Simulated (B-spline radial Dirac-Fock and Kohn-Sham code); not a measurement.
**EELS cross sections of the Sg M1 (3s) edge**

System: neutral seaborgium in the configuration [Rn] 5f14 6d4 7s2 (predicted ground configuration). Calculated with a radial B-spline solver, using the first Born approximation with generalised oscillator strengths from a Dirac-Hartree-Slater potential (longitudinal and transverse terms; continuum final states only, so no white lines or fine structure). The edge is taken at 8699.2 eV (orbital energy of the model).

Edge shape dσ/dE in barn per eV:

```csv
E − edge (eV),"120 kV, 5 mrad","200 kV, 10 mrad","300 kV, 100 mrad"
1,8.20e-05,0.000584,0.0124
3,7.95e-05,0.000564,0.0123
6,7.72e-05,0.000545,0.0124
10,7.56e-05,0.000532,0.0128
15,7.50e-05,0.000526,0.0133
20,7.49e-05,0.000524,0.0137
30,7.51e-05,0.000526,0.0141
40,7.53e-05,0.000527,0.0142
50,7.50e-05,0.000526,0.0142
65,7.43e-05,0.000521,0.0142
80,7.36e-05,0.000516,0.0142
100,7.29e-05,0.000511,0.0141
125,7.22e-05,0.000506,0.0141
150,7.13e-05,0.000500,0.0140
200,6.96e-05,0.000488,0.0138
250,6.80e-05,0.000477,0.0135
300,6.63e-05,0.000466,0.0133
```

For the first setting the maximum lies 1 eV above the edge. The intensity 300 eV above the edge is 81 % of the maximum.
